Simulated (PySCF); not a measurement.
A run that did not reach its result, on 1-methyl-1,4-cyclohexadiene (`CC1=CCC=CC1`) (driver script around PySCF, density fitting, GFN2-xTB geometry as the base; each input is a line of settings and coordinates in Å).

Command:
```bash
OMP_NUM_THREADS=1 python probes_run.py task.json out
```
Input:
```
{"job": {"kind": "j", "xc": "BLYP", "basis": "LANL2DZ", "scf": {"diis": false, "max_cycle": 57}}, "charge": 0, "multiplicity": 1}
C      2.168665    -0.765397    -0.251023
C      0.746174    -0.317672    -0.100101
C     -0.279058    -1.140326    -0.255944
C     -1.714910    -0.743848    -0.114280
C     -1.881340     0.702745     0.224555
C     -0.868123     1.534594     0.381862
C      0.566618     1.134623     0.242574
H      2.664896    -0.198604    -1.039003
H      2.719844    -0.596505     0.674135
H      2.219727    -1.822684    -0.497667
H     -0.107042    -2.180567    -0.502410
H     -2.189822    -1.358608     0.661172
H     -2.250037    -0.965606    -1.046623
H     -2.901236     1.045804     0.338219
H     -1.040765     2.574761     0.626186
H      1.096859     1.356215     1.177755
H      1.042551     1.753107    -0.529317
```

Output:
```
final grid: 132176 points
cycle   1  E = -272.4303215658  dE =  7.682e-01  |g| = 5.486e-01  |ddm| = 4.565e+00
cycle   2  E = -272.3311157555  dE =  9.921e-02  |g| = 7.979e-01  |ddm| = 1.984e+00
cycle   3  E = -272.1613116692  dE =  1.698e-01  |g| = 1.079e+00  |ddm| = 2.606e+00
cycle   4  E = -271.6972323484  dE =  4.641e-01  |g| = 1.622e+00  |ddm| = 4.194e+00
cycle   5  E = -270.9617106401  dE =  7.355e-01  |g| = 2.195e+00  |ddm| = 5.335e+00
cycle   6  E = -265.7600296711  dE =  5.202e+00  |g| = 3.959e+00  |ddm| = 5.644e+01
cycle   7  E = -231.3398329002  dE =  3.442e+01  |g| = 7.786e+00  |ddm| = 5.787e+01
cycle   8  E = -193.9839877746  dE =  3.736e+01  |g| = 7.171e+00  |ddm| = 7.803e+01
cycle   9  E = -185.1830250156  dE =  8.801e+00  |g| = 6.872e+00  |ddm| = 8.954e+01
cycle  10  E = -188.4912469961  dE = -3.308e+00  |g| = 7.003e+00  |ddm| = 6.573e+01
... (37 lines left out)
cycle  48  E = -190.3221329475  dE = -1.448e+01  |g| = 6.296e+00  |ddm| = 7.258e+01
cycle  49  E = -175.8411490748  dE =  1.448e+01  |g| = 6.487e+00  |ddm| = 7.258e+01
cycle  50  E = -190.3221329487  dE = -1.448e+01  |g| = 6.296e+00  |ddm| = 7.258e+01
cycle  51  E = -175.8411490748  dE =  1.448e+01  |g| = 6.487e+00  |ddm| = 7.258e+01
cycle  52  E = -190.3221329489  dE = -1.448e+01  |g| = 6.296e+00  |ddm| = 7.258e+01
cycle  53  E = -175.8411490748  dE =  1.448e+01  |g| = 6.487e+00  |ddm| = 7.258e+01
cycle  54  E = -190.3221329489  dE = -1.448e+01  |g| = 6.296e+00  |ddm| = 7.258e+01
cycle  55  E = -175.8411490748  dE =  1.448e+01  |g| = 6.487e+00  |ddm| = 7.258e+01
cycle  56  E = -190.3221329490  dE = -1.448e+01  |g| = 6.296e+00  |ddm| = 7.258e+01
cycle  57  E = -175.8411490748  dE =  1.448e+01  |g| = 6.487e+00  |ddm| = 7.258e+01
SCF not converged, last energy = -175.8411490748
```

Rough CPU time on one thread of a shared machine: about 2 min.

Q: Diagnose the run.

A: The energy swings between two values 14 Eh apart, cycle after cycle, with a gradient of 6.5e+00 at cycle 57; DIIS was off. Go back to DIIS. Its energy and orbitals aren't self-consistent and shouldn't be used.

Cost: a run of the BLYP/LANL2DZ indirect spin-spin coupling calculation behind this (17 atoms in its input) lasted 27 s of wall time on one thread of AMD EPYC 9B45, with a peak memory of 0.48 GiB. The host was shared with other jobs.
